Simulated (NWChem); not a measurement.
```
             SMILES        formula       geometry optimised at
-  ----------------  -------------  --------------------------
A  O=C=[N][AlH][Cl]       CHAlClNO               PBE0/def2-SVP
B        O[SiH](O)I        SiH3O2I               PBE0/def2-SVP
C       Cl[SiH](I)I        SiHI2Cl         PBE-D3(BJ)/def2-SVP
D          [Cl][Ga]  GaCl, singlet  B3LYP/6-31G* (spherical d)
```

### Question
Rank by dipole moment, lowest first, as NWChem gives it at TPSS/def2-TZVPP; def2 core potentials past Kr. Flexible species stand in one conformer each, which need not be the lowest.

### Answer
C (0.61 D), A (1.49 D), B (1.91 D), D (2.50 D)
